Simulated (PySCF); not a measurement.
C$_{3}$H$_{10}$NSi, charge -1, singlet, geometry from GFN2-xTB (a state made from the parent by changing its charge) (in this run its highest filled SCF level lies above zero, so its values depend strongly on the basis, on diffuse functions most of all). Base run: CAMB3LYP/STO-3G (PySCF).

Here is a job for PySCF.
```python
from pyscf import gto, scf, dft

mol = gto.Mole()
mol.atom = '''
    C    -1.05549079    1.36090645    0.54687999
    C    -0.69625093   -0.14339471    0.57470144
    C    -1.99769807   -0.95794180    0.42271706
    N     0.21025449   -0.53570049   -0.43673146
    Si    1.75166045    0.01669341   -0.60113148
    H    -1.79147588    1.61547421    1.31385061
    H    -1.45471715    1.61750660   -0.43243647
    H    -0.15265714    1.94387611    0.70892803
    H    -0.31161853   -0.34726868    1.60761508
    H    -1.76769870   -2.01975335    0.47150811
    H    -2.71762272   -0.71207872    1.20658760
    H    -2.44195984   -0.74990925   -0.54847598
    H     2.74664405   -0.16064572    0.53356239
    H     2.35746434   -0.70935483   -1.75156861
    H     2.03525264    1.48092990   -0.90240052
'''
mol.basis = 'sto-3g'
mol.charge = -1
mol.verbose = 4
mol.build()

mf = dft.RKS(mol)
mf.xc = 'camb3lyp'
mf.kernel()
mf.analyze()
```

Each row names what was changed in the base input (with any setting that the change needs).

```json
[
 {"change": "base", "ΔE vs base (mEh)": "0.000", "SCF cycles": "9", "outcome": "converged"},
 {"change": "init_guess = mod_huckel", "ΔE vs base (mEh)": "0.000", "SCF cycles": "14", "outcome": "converged"},
 {"change": "diis_space = 4", "ΔE vs base (mEh)": "0.000", "SCF cycles": "10", "outcome": "converged"},
 {"change": "DIIS = ADIIS", "ΔE vs base (mEh)": "0.000", "SCF cycles": "12", "outcome": "converged"},
 {"change": "conv_tol_grad = 1e-7", "ΔE vs base (mEh)": "0.000", "SCF cycles": "12", "outcome": "converged"},
 {"change": "diis_space = 12", "ΔE vs base (mEh)": "0.000", "SCF cycles": "9", "outcome": "converged"},
 {"change": "diis = off; damp = 0.6 (with mf.diis_start_cycle = 200; with mf.max_cycle = 150)", "ΔE vs base (mEh)": "0.000", "SCF cycles": "22", "outcome": "converged"},
 {"change": "conv_tol = 1e-11", "ΔE vs base (mEh)": "0.000", "SCF cycles": "11", "outcome": "converged"},
 {"change": "level_shift = 0.5 (with mf.max_cycle = 100)", "ΔE vs base (mEh)": "0.000", "SCF cycles": "14", "outcome": "converged"},
 {"change": "diis = off (with mf.max_cycle = 100)", "ΔE vs base (mEh)": "-", "SCF cycles": "100", "outcome": "not converged"},
 {"change": "init_guess = 1e", "ΔE vs base (mEh)": "0.000", "SCF cycles": "17", "outcome": "converged"},
 {"change": "DIIS = EDIIS", "ΔE vs base (mEh)": "0.000", "SCF cycles": "50", "outcome": "converged"},
 {"change": "conv_tol = 1e-6", "ΔE vs base (mEh)": "0.000", "SCF cycles": "7", "outcome": "converged"}
]
```
